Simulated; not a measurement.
Reactions of C$_{2}$H$_{4}$B$_{2}$O, SMILES `BC#CBO`.

Computed with an electronic-structure code on PBE0-D4/def2-TZVP structures; ΔE is electronic, products minus reactants. CCSD(T)/CBS is the MP2 limit (def2-TZVPP, def2-QZVPP) plus CCSD(T) − MP2 in def2-TZVPP, frozen cores. This one scheme is used for every species, atoms too. Functionals use def2-TZVPP. No spin–orbit coupling; open shells (•) take unrestricted orbitals. Spin–orbit coupling would lower the free atoms: a little for B, C, O. Each species was taken in one conformer, which may not be the lowest.

```csv
reaction,ωB97M-V (eV),HF/CBS(def2) (eV),B2PLYP (eV),MP2/CBS(def2) (eV)
`BC#CBO` + `[SiH3]N[SiH3]` → `OBN([SiH3])[SiH3]` + `BC#C`,-0.59,-0.51,-0.51,-0.64
`BC#CBO` + NH₃ → `BC#CN` + `BO`,0.79,0.84,0.81,0.94
`BC#CBO` + `CC(C)N` → `BNC(C)C` + `C#CBO`,-1.00,-0.87,-0.96,-1.05
`BC#CBO` + SiH₄ → `OB[SiH3]` + `BC#C`,0.89,0.96,0.92,0.88
`BC#CBO` + `C[SiH3]` → `B[SiH2]C` + `C#CBO`,0.94,0.98,0.99,0.91
`BC#CBO` + H₂O → `OBC#CO` + BH₃,1.53,1.47,1.56,1.66
`BC#CBO` + CH₃OH → `COBO` + `BC#C`,-0.89,-0.95,-0.88,-0.90
`BC#CBO` + `OCS` → `OBSCO` + `BC#C`,-0.28,-0.17,-0.25,-0.36
`BC#CBO` + H₂ → `C#CBO` + BH₃,0.50,0.28,0.51,0.48
`BC#CBO` → 2 B• + 2 C• + 4 H• + O•,40.22,30.29,39.95,41.03
```

Question: Give the CCSD(T)/CBS values in the same order. (Estimate.)

Answer: Computed: -0.61, 0.93, -1.01, 0.84, 0.87, 1.64, -0.89, -0.31, 0.46, 39.81 eV.

Largest T1 diagnostic: 0.016, for `BC#CBO`.

Wall times of runs on species here (2 to 15 atoms): PBE0-D4/def2-TZVPP single point (22 runs), 0.05 to 4.3 s each; PBE0-D4/def2-TZVP vibrational analysis (19 runs), 0.15 s to 2.9 min each. They ran on 2 to 4 threads of various AMD EPYC, Arm Neoverse and Intel Xeon processors (where recorded). Some hosts were shared, so the times are rough. The program was a development build.
